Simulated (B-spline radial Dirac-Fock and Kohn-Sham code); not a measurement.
The computed values come from a radial finite-basis atomic code: relaxed Dirac-Fock hole states (ΔSCF) with Breit and QED corrections and a finite nucleus. Free neutral atoms.

Problem. Order these X-ray lines by photon energy, lowest first.
A. Rh Kβ3
B. Ba Kα2
C. Fm Lγ4
D. Fm Lβ7
E. Lr Lβ7
F. Ba Kβ3

Solution. D (20409.3 eV), E (21838.0 eV), A (22695.1 eV), C (27306.3 eV), B (31813.8 eV), F (36298.1 eV).
